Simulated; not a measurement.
Species: neutral cerium. Configuration: [Xe] 4f1 5d1 6s2.

Calculated with a radial shooting solver on a logarithmic mesh with Libxc functionals: Dirac Kohn-Sham, BLYP, spin-unpolarised, spherical densities, point nucleus; open shells are shared between the two j in proportion to 2j + 1.

Energy parts (eV):
total: -241254.31
kinetic: 258865.98
electron-nucleus: -587638.94
Hartree: 93254.84
exchange-correlation: -5736.19

Orbitals (lengths in bohr, moments of r in powers of bohr; <r^-3> diverges for s and p1/2):
[
 {"orbital": "1s1/2", "occ.": "2", "eigenvalue (eV)": "-40241.10", "<r^-3>": "-"},
 {"orbital": "2s1/2", "occ.": "2", "eigenvalue (eV)": "-6440.290", "<r^-3>": "-"},
 {"orbital": "2p1/2", "occ.": "2", "eigenvalue (eV)": "-6080.726", "<r^-3>": "-"},
 {"orbital": "2p3/2", "occ.": "4", "eigenvalue (eV)": "-5633.934", "<r^-3>": "7089"},
 {"orbital": "3s1/2", "occ.": "2", "eigenvalue (eV)": "-1386.376", "<r^-3>": "-"},
 {"orbital": "3p1/2", "occ.": "2", "eigenvalue (eV)": "-1234.133", "<r^-3>": "-"},
 {"orbital": "3p3/2", "occ.": "4", "eigenvalue (eV)": "-1146.354", "<r^-3>": "1430"},
 {"orbital": "3d3/2", "occ.": "4", "eigenvalue (eV)": "-880.1279", "<r^-3>": "234.5"},
 {"orbital": "3d5/2", "occ.": "6", "eigenvalue (eV)": "-861.2758", "<r^-3>": "213.3"},
 {"orbital": "4s1/2", "occ.": "2", "eigenvalue (eV)": "-280.1777", "<r^-3>": "-"},
 {"orbital": "4p1/2", "occ.": "2", "eigenvalue (eV)": "-223.6566", "<r^-3>": "-"},
 {"orbital": "4p3/2", "occ.": "4", "eigenvalue (eV)": "-204.7707", "<r^-3>": "308.7"},
 {"orbital": "4d3/2", "occ.": "4", "eigenvalue (eV)": "-112.0002", "<r^-3>": "41.98"},
 {"orbital": "4d5/2", "occ.": "6", "eigenvalue (eV)": "-108.6932", "<r^-3>": "37.82"},
 {"orbital": "5s1/2", "occ.": "2", "eigenvalue (eV)": "-40.3111", "<r^-3>": "-"},
 {"orbital": "5p1/2", "occ.": "2", "eigenvalue (eV)": "-24.8820", "<r^-3>": "-"},
 {"orbital": "5p3/2", "occ.": "4", "eigenvalue (eV)": "-22.1201", "<r^-3>": "44.70"},
 {"orbital": "4f5/2", "occ.": "0.428571", "eigenvalue (eV)": "-5.3359", "<r^-3>": "4.306"},
 {"orbital": "4f7/2", "occ.": "0.571429", "eigenvalue (eV)": "-5.0041", "<r^-3>": "4.184"},
 {"orbital": "6s1/2", "occ.": "2", "eigenvalue (eV)": "-3.5890", "<r^-3>": "-"},
 {"orbital": "5d3/2", "occ.": "0.4", "eigenvalue (eV)": "-2.9904", "<r^-3>": "2.616"},
 {"orbital": "5d5/2", "occ.": "0.6", "eigenvalue (eV)": "-2.7902", "<r^-3>": "2.293"}
]

The highest occupied level is 5d5/2 at -2.790 eV. The density falls to 0.001 e/bohr^3 at r = 5.43 bohr.

Time and hardware: the calculation behind this needed 0.24 s of wall time on one thread of Arm Neoverse N1. The host was shared with other jobs, which can slow a run.
